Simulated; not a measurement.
Values are calculated unless marked as measured or tabulated.
Species: At60+. Configuration: [Ar] 3d7 (the NIST ground configuration).

Code: a radial shooting solver on a logarithmic mesh with Libxc functionals. Model: scalar-relativistic Kohn-Sham, exchange-only LDA, spin-polarised, spherical densities, point nucleus; open shells are filled with parallel spins first (spin-orbit coupling, left out, can overturn this in heavy ions).

Energy parts (Ry):
total: -39011.0269
kinetic: 45411.8715
electron-nucleus: -89469.1772
Hartree: 5537.4702
exchange: -491.1914

Orbitals (lengths in bohr, moments of r in powers of bohr; <r^-3> diverges for s and p1/2):
\begin{tabular}{lrrr}
orbital & occ. & eigenvalue (Ry) & <r^-3> \\ \hline
1s up & 1 & -7340.089 & - \\
1s down & 1 & -7340.048 & - \\
2s up & 1 & -1565.114 & - \\
2s down & 1 & -1563.918 & - \\
2p up & 3 & -1374.953 & 34440 \\
2p down & 3 & -1373.940 & 34490 \\
3s up & 1 & -575.9028 & - \\
3s down & 1 & -574.5196 & - \\
3p up & 3 & -521.2033 & 8847 \\
3p down & 3 & -519.8419 & 8816 \\
3d up & 5 & -473.0298 & 1064 \\
3d down & 2 & -471.3672 & 1062 \\
4s up & 0 & -292.5936 & - \\
4s down & 0 & -292.0792 & - \\
4p up & 0 & -271.2666 & 3304 \\
4p down & 0 & -270.7729 & 3292 \\
\end{tabular}

The highest occupied level is 3d down at -6413.3 eV. The density falls to 0.001 e/bohr^3 at r = 0.54 bohr.

The run behind this needed 0.16 s (wall time) on one thread (processor not recorded).
